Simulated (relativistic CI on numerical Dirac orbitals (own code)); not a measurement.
# Np⁷³⁺: q coefficients

Method of calculation: Dirac-Coulomb-Breit CI, separate exchange-only KLI orbitals for each configuration, derivatives by finite differences, unscaled Slater integrals, QED left out (own radial code, finite nucleus).

CI space (outside the closed core [Ne]): 3s2.3p6.3d2, 3s2.3p5.3d3, 3s2.3p4.3d4, 3s.3p6.3d3, 3s.3p5.3d4, 3s2.3p6.3d.4s, 3s2.3p6.3d.4p, 3s2.3p6.4s2. Levels of other configurations are missing.

With x = (α/α₀)² − 1 an excitation energy changes as ω = ω₀ + qx; K = 2q/ω₀ is the relative enhancement. Terms are leading LS components, so labels can repeat.

Lowest level 3s2.3p6.3d2 3F_2.

```
            Level  ω₀ (cm⁻¹)   q (cm⁻¹)
 3s2.3p6.3d2 3P_0     266969      35510
 3s2.3p6.3d2 3F_3    1735449  1.831e+06
 3s2.3p6.3d2 3P_2    1847733  1.835e+06
 3s2.3p6.3d2 1G_4    1885472  1.823e+06
 3s2.3p6.3d2 3P_1    1909653  1.856e+06
3s2.3p5.3d3 3D°_2    3055696     294400
3s2.3p5.3d3 3P°_1    3130504     323700
3s2.3p5.3d3 3P°_0    3158201     311400
3s2.3p5.3d3 3F°_3    3164316     283100
 3s2.3p6.3d2 3F_4    3555600  3.659e+06
 3s2.3p6.3d2 1D_2    3653264   3.68e+06
 3s2.3p6.3d2 1S_0    3910082  3.693e+06
3s2.3p5.3d3 5F°_3    4682430  2.107e+06
```

At this charge energies of transitions that change n are usually good to better than 1 %, and those within a shell (Δn = 0) to a few per cent.

Task: Which transition from the lowest level has the largest |K|?

Result: 3s2.3p6.3d2 3F_3 at 1735449 cm⁻¹, K = 2.11.
